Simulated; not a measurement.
**Molecular dynamics of AsBFH$_{5}$OSi**

input.yaml

```yaml
crystal:
  periodic: [false, false, false]
  atoms:
    - { symbol: O, position_ang: [-2.482807, 0.628457, 0.470346] }
    - { symbol: Si, position_ang: [-0.961699, -0.609826, 0.278204] }
    - { symbol: B, position_ang: [0.701776, 0.470156, -0.074586] }
    - { symbol: F, position_ang: [0.594681, 1.747835, -0.514344] }
    - { symbol: As, position_ang: [2.607748, -0.313064, 0.12396] }
    - { symbol: H, position_ang: [-2.248389, 1.45043, -0.016262] }
    - { symbol: H, position_ang: [-0.893494, -1.267546, 1.636996] }
    - { symbol: H, position_ang: [-2.401484, -0.305301, -0.443661] }
    - { symbol: H, position_ang: [2.999445, -0.08344, -1.347734] }
    - { symbol: H, position_ang: [2.167223, -1.769, -0.110018] }
basis:
  gaussian: { orbitals: def2-SVP }
hamiltonian:
  xc: revpbe
md:
  timestep: 0.5
  n_steps: 200
  ensemble: nve
  temperature: 300.0
  initial_velocities: maxwell_boltzmann
  seed: 5484
```

Command:

```bash
$ dft run input.yaml --threads 2 --pin off --max-ram 3072MiB --backend cpu --events-out ev --progress --plain --runs-dir out
```

It starts at the highest image of a converged band. Of that band: Beside the main top the profile has a ripple of under 15 meV (maxima at images 1, 5), which may be a very shallow well or noise. Neighbouring images differ by up to 1.3 eV, so the band resolves the path poorly. A vibrational analysis at the climbing image gives one clearly imaginary mode, 1278i cm⁻¹: a first-order saddle point.

Output, in part (one step line in 3, the closing report, with atoms numbered from 0):

```
md step     0: t =     0.00 fs  T =   300.0 K  F+E_penalty+E_count = -74217.21514965 eV  E_kin = 0.310224 eV  conserved = -74216.90492566 eV  (31 SCF iters)
md step     3: t =     1.50 fs  T =   264.9 K  F+E_penalty+E_count = -74217.17809915 eV  E_kin = 0.273896 eV  conserved = -74216.90420360 eV  (34 SCF iters)
md step     6: t =     3.00 fs  T =   232.6 K  F+E_penalty+E_count = -74217.14458157 eV  E_kin = 0.240539 eV  conserved = -74216.90404303 eV  (34 SCF iters)
md step     9: t =     4.50 fs  T =   227.4 K  F+E_penalty+E_count = -74217.13958232 eV  E_kin = 0.235198 eV  conserved = -74216.90438455 eV  (33 SCF iters)
md step    12: t =     6.00 fs  T =   219.1 K  F+E_penalty+E_count = -74217.13049939 eV  E_kin = 0.226615 eV  conserved = -74216.90388396 eV  (32 SCF iters)
md step    15: t =     7.50 fs  T =   255.7 K  F+E_penalty+E_count = -74217.16831894 eV  E_kin = 0.264405 eV  conserved = -74216.90391436 eV  (33 SCF iters)
md step    18: t =     9.00 fs  T =   334.9 K  F+E_penalty+E_count = -74217.25068618 eV  E_kin = 0.346329 eV  conserved = -74216.90435718 eV  (31 SCF iters)
md step    21: t =    10.50 fs  T =   422.4 K  F+E_penalty+E_count = -74217.34033797 eV  E_kin = 0.436750 eV  conserved = -74216.90358783 eV  (32 SCF iters)
md step    24: t =    12.00 fs  T =   612.1 K  F+E_penalty+E_count = -74217.53599288 eV  E_kin = 0.632942 eV  conserved = -74216.90305107 eV  (31 SCF iters)
md step    27: t =    13.50 fs  T =   970.1 K  F+E_penalty+E_count = -74217.90694233 eV  E_kin = 1.003186 eV  conserved = -74216.90375614 eV  (31 SCF iters)
md step    30: t =    15.00 fs  T =  1427.8 K  F+E_penalty+E_count = -74218.38104483 eV  E_kin = 1.476495 eV  conserved = -74216.90454983 eV  (32 SCF iters)
md step    33: t =    16.50 fs  T =  1889.0 K  F+E_penalty+E_count = -74218.85972657 eV  E_kin = 1.953376 eV  conserved = -74216.90635046 eV  (30 SCF iters)
md step    36: t =    18.00 fs  T =  2176.7 K  F+E_penalty+E_count = -74219.15827387 eV  E_kin = 2.250911 eV  conserved = -74216.90736298 eV  (30 SCF iters)
md step    39: t =    19.50 fs  T =  2197.3 K  F+E_penalty+E_count = -74219.17836793 eV  E_kin = 2.272191 eV  conserved = -74216.90617711 eV  (30 SCF iters)
md step    42: t =    21.00 fs  T =  2082.1 K  F+E_penalty+E_count = -74219.05835549 eV  E_kin = 2.153035 eV  conserved = -74216.90532017 eV  (30 SCF iters)
md step    45: t =    22.50 fs  T =  1927.4 K  F+E_penalty+E_count = -74218.89866635 eV  E_kin = 1.993124 eV  conserved = -74216.90554265 eV  (31 SCF iters)
md step    48: t =    24.00 fs  T =  1720.8 K  F+E_penalty+E_count = -74218.68419106 eV  E_kin = 1.779395 eV  conserved = -74216.90479575 eV  (31 SCF iters)
md step    51: t =    25.50 fs  T =  1533.7 K  F+E_penalty+E_count = -74218.49055857 eV  E_kin = 1.585981 eV  conserved = -74216.90457791 eV  (31 SCF iters)
md step    54: t =    27.00 fs  T =  1390.9 K  F+E_penalty+E_count = -74218.34335869 eV  E_kin = 1.438316 eV  conserved = -74216.90504286 eV  (31 SCF iters)
md step    57: t =    28.50 fs  T =  1252.7 K  F+E_penalty+E_count = -74218.19992358 eV  E_kin = 1.295376 eV  conserved = -74216.90454720 eV  (31 SCF iters)
md step    60: t =    30.00 fs  T =  1169.0 K  F+E_penalty+E_count = -74218.11351649 eV  E_kin = 1.208805 eV  conserved = -74216.90471195 eV  (30 SCF iters)
md step    63: t =    31.50 fs  T =  1117.2 K  F+E_penalty+E_count = -74218.06110642 eV  E_kin = 1.155312 eV  conserved = -74216.90579399 eV  (30 SCF iters)
md step    66: t =    33.00 fs  T =   983.6 K  F+E_penalty+E_count = -74217.92313865 eV  E_kin = 1.017129 eV  conserved = -74216.90600947 eV  (30 SCF iters)
md step    69: t =    34.50 fs  T =   753.5 K  F+E_penalty+E_count = -74217.68505845 eV  E_kin = 0.779176 eV  conserved = -74216.90588270 eV  (31 SCF iters)
md step    72: t =    36.00 fs  T =   533.9 K  F+E_penalty+E_count = -74217.45495710 eV  E_kin = 0.552109 eV  conserved = -74216.90284821 eV  (30 SCF iters)
md step    75: t =    37.50 fs  T =   691.8 K  F+E_penalty+E_count = -74217.61811038 eV  E_kin = 0.715351 eV  conserved = -74216.90275944 eV  (30 SCF iters)
md step    78: t =    39.00 fs  T =  1211.4 K  F+E_penalty+E_count = -74218.16028085 eV  E_kin = 1.252728 eV  conserved = -74216.90755309 eV  (30 SCF iters)
md step    81: t =    40.50 fs  T =  1547.7 K  F+E_penalty+E_count = -74218.50852967 eV  E_kin = 1.600427 eV  conserved = -74216.90810256 eV  (30 SCF iters)
md step    84: t =    42.00 fs  T =  1551.7 K  F+E_penalty+E_count = -74218.51058258 eV  E_kin = 1.604633 eV  conserved = -74216.90594974 eV  (31 SCF iters)
md step    87: t =    43.50 fs  T =  1436.4 K  F+E_penalty+E_count = -74218.39031486 eV  E_kin = 1.485365 eV  conserved = -74216.90494974 eV  (30 SCF iters)
md step    90: t =    45.00 fs  T =  1323.2 K  F+E_penalty+E_count = -74218.27337138 eV  E_kin = 1.368343 eV  conserved = -74216.90502851 eV  (30 SCF iters)
md step    93: t =    46.50 fs  T =  1221.5 K  F+E_penalty+E_count = -74218.16738391 eV  E_kin = 1.263150 eV  conserved = -74216.90423403 eV  (31 SCF iters)
md step    96: t =    48.00 fs  T =  1210.9 K  F+E_penalty+E_count = -74218.15641696 eV  E_kin = 1.252172 eV  conserved = -74216.90424470 eV  (31 SCF iters)
md step    99: t =    49.50 fs  T =  1293.9 K  F+E_penalty+E_count = -74218.24270525 eV  E_kin = 1.338011 eV  conserved = -74216.90469409 eV  (32 SCF iters)
md step   102: t =    51.00 fs  T =  1428.5 K  F+E_penalty+E_count = -74218.38141482 eV  E_kin = 1.477183 eV  conserved = -74216.90423176 eV  (31 SCF iters)
md step   105: t =    52.50 fs  T =  1657.9 K  F+E_penalty+E_count = -74218.61921527 eV  E_kin = 1.714447 eV  conserved = -74216.90476872 eV  (29 SCF iters)
md step   108: t =    54.00 fs  T =  1914.2 K  F+E_penalty+E_count = -74218.88619385 eV  E_kin = 1.979419 eV  conserved = -74216.90677456 eV  (30 SCF iters)
md step   111: t =    55.50 fs  T =  1967.6 K  F+E_penalty+E_count = -74218.94324419 eV  E_kin = 2.034638 eV  conserved = -74216.90860613 eV  (29 SCF iters)
md step   114: t =    57.00 fs  T =  1640.8 K  F+E_penalty+E_count = -74218.60411832 eV  E_kin = 1.696759 eV  conserved = -74216.90735954 eV  (30 SCF iters)
md step   117: t =    58.50 fs  T =  1168.4 K  F+E_penalty+E_count = -74218.11047662 eV  E_kin = 1.208234 eV  conserved = -74216.90224233 eV  (30 SCF iters)
md step   120: t =    60.00 fs  T =  1057.4 K  F+E_penalty+E_count = -74217.99836990 eV  E_kin = 1.093414 eV  conserved = -74216.90495556 eV  (30 SCF iters)
md step   123: t =    61.50 fs  T =  1082.8 K  F+E_penalty+E_count = -74218.02628669 eV  E_kin = 1.119698 eV  conserved = -74216.90658868 eV  (32 SCF iters)
md step   126: t =    63.00 fs  T =   980.1 K  F+E_penalty+E_count = -74217.91891689 eV  E_kin = 1.013490 eV  conserved = -74216.90542716 eV  (30 SCF iters)
md step   129: t =    64.50 fs  T =   835.4 K  F+E_penalty+E_count = -74217.76773608 eV  E_kin = 0.863831 eV  conserved = -74216.90390504 eV  (30 SCF iters)
md step   132: t =    66.00 fs  T =   819.2 K  F+E_penalty+E_count = -74217.75079559 eV  E_kin = 0.847077 eV  conserved = -74216.90371871 eV  (30 SCF iters)
md step   135: t =    67.50 fs  T =   963.1 K  F+E_penalty+E_count = -74217.90033030 eV  E_kin = 0.995947 eV  conserved = -74216.90438297 eV  (30 SCF iters)
md step   138: t =    69.00 fs  T =  1203.5 K  F+E_penalty+E_count = -74218.14877879 eV  E_kin = 1.244566 eV  conserved = -74216.90421286 eV  (31 SCF iters)
md step   141: t =    70.50 fs  T =  1547.3 K  F+E_penalty+E_count = -74218.50467588 eV  E_kin = 1.600055 eV  conserved = -74216.90462111 eV  (30 SCF iters)
md step   144: t =    72.00 fs  T =  1940.7 K  F+E_penalty+E_count = -74218.91265880 eV  E_kin = 2.006854 eV  conserved = -74216.90580448 eV  (29 SCF iters)
md step   147: t =    73.50 fs  T =  2242.5 K  F+E_penalty+E_count = -74219.22522901 eV  E_kin = 2.318941 eV  conserved = -74216.90628771 eV  (29 SCF iters)
md step   150: t =    75.00 fs  T =  2377.4 K  F+E_penalty+E_count = -74219.36455257 eV  E_kin = 2.458386 eV  conserved = -74216.90616678 eV  (29 SCF iters)
md step   153: t =    76.50 fs  T =  2336.2 K  F+E_penalty+E_count = -74219.32179371 eV  E_kin = 2.415812 eV  conserved = -74216.90598176 eV  (29 SCF iters)
md step   156: t =    78.00 fs  T =  2145.3 K  F+E_penalty+E_count = -74219.12360461 eV  E_kin = 2.218393 eV  conserved = -74216.90521201 eV  (30 SCF iters)
md step   159: t =    79.50 fs  T =  1901.6 K  F+E_penalty+E_count = -74218.87140918 eV  E_kin = 1.966434 eV  conserved = -74216.90497526 eV  (30 SCF iters)
md step   162: t =    81.00 fs  T =  1648.4 K  F+E_penalty+E_count = -74218.60974856 eV  E_kin = 1.704526 eV  conserved = -74216.90522278 eV  (29 SCF iters)
md step   165: t =    82.50 fs  T =  1358.2 K  F+E_penalty+E_count = -74218.30940682 eV  E_kin = 1.404534 eV  conserved = -74216.90487241 eV  (29 SCF iters)
md step   168: t =    84.00 fs  T =  1062.8 K  F+E_penalty+E_count = -74218.00296792 eV  E_kin = 1.099060 eV  conserved = -74216.90390813 eV  (30 SCF iters)
md step   171: t =    85.50 fs  T =   851.2 K  F+E_penalty+E_count = -74217.78435706 eV  E_kin = 0.880182 eV  conserved = -74216.90417468 eV  (30 SCF iters)
md step   174: t =    87.00 fs  T =   726.2 K  F+E_penalty+E_count = -74217.65486756 eV  E_kin = 0.750950 eV  conserved = -74216.90391759 eV  (30 SCF iters)
md step   177: t =    88.50 fs  T =   722.9 K  F+E_penalty+E_count = -74217.65142906 eV  E_kin = 0.747541 eV  conserved = -74216.90388802 eV  (30 SCF iters)
md step   180: t =    90.00 fs  T =   838.6 K  F+E_penalty+E_count = -74217.77195488 eV  E_kin = 0.867141 eV  conserved = -74216.90481380 eV  (31 SCF iters)
md step   183: t =    91.50 fs  T =   968.4 K  F+E_penalty+E_count = -74217.90606277 eV  E_kin = 1.001437 eV  conserved = -74216.90462601 eV  (30 SCF iters)
md step   186: t =    93.00 fs  T =  1135.5 K  F+E_penalty+E_count = -74218.07755741 eV  E_kin = 1.174177 eV  conserved = -74216.90338073 eV  (30 SCF iters)
md step   189: t =    94.50 fs  T =  1444.0 K  F+E_penalty+E_count = -74218.39799147 eV  E_kin = 1.493226 eV  conserved = -74216.90476567 eV  (29 SCF iters)
md step   192: t =    96.00 fs  T =  1759.5 K  F+E_penalty+E_count = -74218.72523234 eV  E_kin = 1.819504 eV  conserved = -74216.90572884 eV  (30 SCF iters)
md step   195: t =    97.50 fs  T =  1969.8 K  F+E_penalty+E_count = -74218.94278863 eV  E_kin = 2.036953 eV  conserved = -74216.90583598 eV  (29 SCF iters)
md step   198: t =    99.00 fs  T =  2066.1 K  F+E_penalty+E_count = -74219.04236290 eV  E_kin = 2.136500 eV  conserved = -74216.90586266 eV  (30 SCF iters)
md step   200: t =   100.00 fs  T =  2069.0 K  F+E_penalty+E_count = -74219.04508548 eV  E_kin = 2.139514 eV  conserved = -74216.90557130 eV  (30 SCF iters)
Total energy: -74219.04513265 eV, -2727.4996011493 hartree
Atom 0 at    -2.148449     0.776993     0.675005 Å, force     1.365434    -1.206459    -0.978426 eV/Å
Atom 1 at    -1.119217    -0.602850     0.129858 Å, force    -1.796927    -0.186188     1.369814 eV/Å
Atom 2 at     0.628271     0.428034    -0.231030 Å, force     0.495378    -1.132822    -0.386467 eV/Å
Atom 3 at     0.564144     1.708503    -0.558756 Å, force     0.114434     0.438134    -0.071831 eV/Å
Atom 4 at     2.603048    -0.301597     0.162271 Å, force     0.132143     0.553368    -0.291865 eV/Å
Atom 5 at    -3.005093     0.823103     1.139059 Å, force     0.174803    -0.693318    -0.154418 eV/Å
Atom 6 at    -0.783734    -1.558738     1.388338 Å, force    -0.328317     0.676332    -1.009245 eV/Å
Atom 7 at    -1.783910    -1.697621    -0.983485 Å, force     0.782267     1.515837     1.141992 eV/Å
Atom 8 at     3.323579     0.067728    -1.191756 Å, force    -0.465975    -0.075785     0.518652 eV/Å
Atom 9 at     2.667488    -1.820538    -0.080680 Å, force    -0.473240     0.110901    -0.138206 eV/Å
Dipole moment:    -0.177532    -0.148268    -0.044696 e Å
```

All steps were run. The conserved energy stayed within 0.39 meV per atom of its start (net change -0.064 meV per atom), so the integration is sound. The kinetic energy rose, since the run started high on the potential surface and went downhill. A run of 0.1 ps of so small a system gives no equilibrium averages. The orbitals stay closed-shell, which can raise the energy where a bond breaks towards radicals; this wasn't checked here.

Between its relaxed ends the band would form O1–H8 and break Si2–H8. These pairs go: O1–H8 1.31 → 3.00 Å, Si2–H8 1.64 → 1.70 Å. In the last frame they stand as before the step (other bonds may differ from the relaxed reactants and products). These pairs come and go: their bonding changes 6 times, last at 70 of 100 fs, so the outcome isn't settled. It ends as one piece, AsBFH5OSi. Pairs count as bonded within 1.25 times the sum of covalent radii (0.12 Å more for H–H).

Last frame:

```xyz
10
Properties=species:S:1:pos:R:3
O -2.148 0.777 0.675
Si -1.119 -0.603 0.130
B 0.628 0.428 -0.231
F 0.564 1.708 -0.559
As 2.603 -0.302 0.162
H -3.005 0.823 1.139
H -0.784 -1.559 1.388
H -1.784 -1.698 -0.984
H 3.324 0.068 -1.192
H 2.667 -1.821 -0.081
```

The run took 2.5 min on 2 threads of AMD EPYC 9R45 96-Core Processor (Zen 5) (shared host), peak memory 0.18 GiB.
